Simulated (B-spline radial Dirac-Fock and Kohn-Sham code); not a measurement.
**Anomalous scattering factors of Fl, 548 eV to 4.5109 keV**

Method: the dispersion relation over Dirac-Hartree-Slater subshell photoionisation cross sections, with the Kissel-Pratt high-energy constant (isolated atom, no bound-bound lines or fine structure). Computed with a radial atomic solver. The forward scattering factor is f₀ + f′ + i f″.

Input file task.json (cfg lists n, l and occupation; rrms is the nuclear radius in fm):

```json
{"items": [{
  "Z": 114,
  "q": 0,
  "cfg": [[1, 0, 2], [2, 0, 2], [2, 1, 6], [3, 0, 2], [3, 1, 6], [3, 2, 10], [4, 0, 2], [4, 1, 6], [4, 2, 10], [4, 3, 14], [5, 0, 2], [5, 1, 6], [5, 2, 10], [5, 3, 14], [6, 0, 2], [6, 1, 6], [6, 2, 10], [7, 0, 2], [7, 1, 2]],
  "A": 290,
  "rrms": 6.1036,
  "do": "dispersion",
  "hv": [548.0, 928.5, 1000.0, 1253.6, 1486.9, 1806.0, 2000.0, 2347.0, 2383.0, 2610.0, 2984.4, 3057.0, 3130.0, 3212.0, 4000.0, 4510.9, 5154.0, 5414.7, 6000.0, 6403.9, 6930.3, 8047.8, 8262.0, 8525.0, 9251.7, 9818.0, 12000.0, 13280.0, 13730.0, 13750.0, 13840.0, 15000.0, 15120.0, 17479.3, 21430.0, 22020.0, 22162.9, 22680.0, 24209.8, 29520.0, 30000.0, 40000.0, 42420.0, 77820.0]
}]}
```

Command: `python xray2_run.py task.json out`

Edges near this range: N1 3243.5 eV, N2 3002.8 eV, N3 2155.1 eV, N4 1771.3 eV, N5 1636.6 eV, N6 1132.6 eV, N7 1092.4 eV, O1 865.0 eV, O2 754.6 eV, O3 507.4 eV.

```csv
hν (eV),λ (Å),f′ (e),f″ (e)
548,22.62,-74.402,9.433
928.5,13.35,-79.957,13.436
1000,12.40,-84.743,13.307
1253.6,9.890,-60.272,71.572
1486.9,8.338,-49.472,53.095
1806,6.865,-41.638,51.956
2000,6.199,?,?
2347,5.283,-26.231,41.725
2383,5.203,-25.585,41.005
2610,4.750,-22.550,36.838
2984.4,4.154,-19.952,31.231
3057,4.056,-19.546,30.530
3130,3.961,-19.221,29.631
3212,3.860,-19.047,28.670
4000,3.100,-17.165,21.923
4510.9,2.749,-17.339,18.675
```

Question: What are f′ and f″ at 2000 eV?

Answer: f′ = -33.628 and f″ = 46.926 electrons. By the optical theorem f″ corresponds to a photoabsorption cross section 2 rₑ λ f″ = 1.64e+06 b.
